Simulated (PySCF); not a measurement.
Compound: Tc(SnCl3)(CO)5, C5Cl3O5SnTc (singlet state).
Geometry (PBE0-D3(BJ)/def2-SVP, Å), atoms numbered from 1 in this order:
```xyz
15
C5Cl3O5SnTc angstrom
Tc    -0.0529    0.0740   -0.6543
Sn     0.1984   -0.1993    2.0159
Cl    -1.3422   -1.7848    2.8425
Cl     2.3108   -0.9369    2.7559
Cl    -0.1945    1.7459    3.2839
C     -0.2624    0.2341   -2.5898
O     -0.3852    0.3242   -3.7192
C      1.9387    0.0858   -0.7420
O      3.0737    0.0913   -0.7771
C     -2.0185    0.0360   -0.3193
O     -3.1353    0.0136   -0.1148
C     -0.0464    2.0466   -0.3648
O     -0.0419    3.1679   -0.1860
C     -0.0404   -1.9194   -0.6914
O     -0.0345   -3.0551   -0.6954
```

Computed at PBE0/pcSseg-1 (def2-TZVP on Sn, def2-TZVP on Tc) (PySCF, non-relativistic but for the core potentials past Kr), with Q(35Cl) = −0.0817 b, Q(17O) = −0.0256 b: Cl3, 35Cl (I = 3/2): χzz = -42.52 MHz, η = 0.033; Cl4, 35Cl (I = 3/2): χzz = -43.28 MHz, η = 0.024; O7, 17O (I = 5/2): χzz = 1.615 MHz, η = 0.001; O9, 17O (I = 5/2): χzz = 2.042 MHz, η = 0.494; O11, 17O (I = 5/2): χzz = 2.039 MHz, η = 0.474.

**Question.** Where would the pure quadrupole (NQR) lines of 35Cl at Cl3 fall for the rigid, isolated species?

**Answer.** From ν = (|χ|/2)√(1 + η²/3): ν = 21.26 MHz (chlorine bonded to Sn). For 37Cl the ratio of quadrupole moments, 0.7881, gives 16.76 MHz.

**Question.** Find the zero-field quadrupole resonance frequencies of 35Cl at Cl4.

**Answer.** From ν = (|χ|/2)√(1 + η²/3): ν = 21.64 MHz (chlorine bonded to Sn). For 37Cl the ratio of quadrupole moments, 0.7881, gives 17.06 MHz.

**Question.** Where would the pure quadrupole (NQR) lines of 17O at O7 fall for the rigid, isolated species?

**Answer.** From the eigenvalues of H = χ/[4I(2I − 1)] × [3Iz² − I(I + 1) + η(Ix² − Iy²)], steps between neighbouring levels, labelled as for η = 0: ±1/2↔±3/2 0.242 MHz, ±3/2↔±5/2 0.484 MHz (oxygen bonded to C).

**Question.** Find the zero-field quadrupole resonance frequencies of 17O at O9.

**Answer.** From the eigenvalues of H = χ/[4I(2I − 1)] × [3Iz² − I(I + 1) + η(Ix² − Iy²)], steps between neighbouring levels, labelled as for η = 0: ±1/2↔±3/2 0.379 MHz, ±3/2↔±5/2 0.587 MHz (oxygen bonded to C).

**Question.** Where would the pure quadrupole (NQR) lines of 17O at O11 fall for the rigid, isolated species?

**Answer.** From the eigenvalues of H = χ/[4I(2I − 1)] × [3Iz² − I(I + 1) + η(Ix² − Iy²)], steps between neighbouring levels, labelled as for η = 0: ±1/2↔±3/2 0.373 MHz, ±3/2↔±5/2 0.588 MHz (oxygen bonded to C).

**Question.** Apply the simplest Townes–Dailey estimate (no s hybridisation, no π bonding), ionic character = 1 − χzz/χ0, where χ0 is the coupling for one missing p electron along the bond: −109.74 MHz for 35Cl.

**Answer.** Cl3 on Sn2: 1 − (-42.52)/(-109.74) = 0.61; Cl4 on Sn2: 1 − (-43.28)/(-109.74) = 0.61. In this model a purely covalent bond gives χ0 and a free halide ion gives zero; s hybridisation or π bonding, where present, is counted here as ionic character.

In a crystal, neighbours and librations shift these lines. Atoms past krypton carry effective core potentials; spin–orbit coupling is left out. These gradients aren't converged with respect to the basis.

The PySCF run behind this (15 atoms in its input) took 81 s (wall time) on 2 threads of AMD EPYC 9R45, with a peak memory of 2.8 GiB. The host was shared, so the time is rough.
